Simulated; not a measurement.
Harmonic frequencies (cm⁻¹) at PBE0-D4/def2-TZVP from the program: 123, 156, 273, 330, 474, 611, 687, 767, 843, 865, 935, 949, 1022, 1150, 1157, 1204, 1246, 1435, 1462, 1482, 1511, 2274, 2649, 3021, 3073, 3119, 3692.

**Question.** Which molecule is it?
A. `C[SiH2][GeH2][F]`
B. `C=C1SC1C`
C. `OC([SiH3])(S)S`
D. `CN1BNP1`

**Answer.** D.

Wall times of runs on species here: PBE0-D4/def2-TZVP vibrational analysis (4 runs), 1.9 to 2.4 min each. They ran on 4 threads of AMD EPYC 7B13 or Intel Xeon 6975P-C (where recorded). Some shared hosts; development build.
